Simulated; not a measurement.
Calculated with an electronic-structure code (gas phase, PBE0-D4/def2-TZVP geometries, no zero-point term in ΔE). CBS: MP2 limit from def2 TZ/QZ plus the TZ coupled-cluster correction, frozen cores. This one scheme is used for every species. DFT in def2-TZVPP. Each species was taken in one conformer, which may not be the lowest.

Reaction (ligand exchange at the Si–N bond): `C=C[SiH2]N` + `O[SiH](F)F` → `C=C[SiH2]O[SiH](F)F` + NH₃

Q: Is it downhill or uphill in electronic energy at CCSD(T)/CBS, and by how much? (Best estimate.)

A: the program gave: Downhill: ΔE = -66.3 kJ/mol.

Q: What do these levels give: ωB97M-V, PBE0, CCSD/def2-TZVPP, CCSD(T)/def2-TZVPP, MP2/def2-QZVPP, SCS-MP2/def2-QZVPP? (An estimate is asked.)

A: the program gave: ωB97M-V -62.7, PBE0 -56.7, CCSD/def2-TZVPP -66.6, CCSD(T)/def2-TZVPP -65.6, MP2/def2-QZVPP -64.9, SCS-MP2/def2-QZVPP -66.9 kJ/mol.

Largest T1 diagnostic among the species: 0.012.

The D4 term adds −7.0 kJ/mol with B3LYP and −4.4 kJ/mol with PBE0; it sums over pairs of atoms, weighted by their polarisabilities, and B3LYP, whose exchange is more repulsive, gets the larger term. In def2-TZVPP, CCSD(T) changes the Hartree–Fock value by +6.2 kJ/mol (the triples alone add +0.9 kJ/mol) and MP2 changes it by +8.0 kJ/mol.

B3LYP here is the variant with VWN-RPA as its local correlation; programs differ in this.

Wall-clock times of runs on species here (4 to 13 atoms): PBE0-D4/def2-TZVPP single point (4 runs), 0.46 to 6.5 s each on 2 threads, plus one NVIDIA H100 GPU for one of the runs; PBE0-D4/def2-TZVP vibrational analysis (3 runs), 7.5 s to 5.3 min each on 2 threads. The processor was AMD EPYC 7R13 (where recorded). Some hosts and some GPUs were shared with other jobs. The program was a development build.
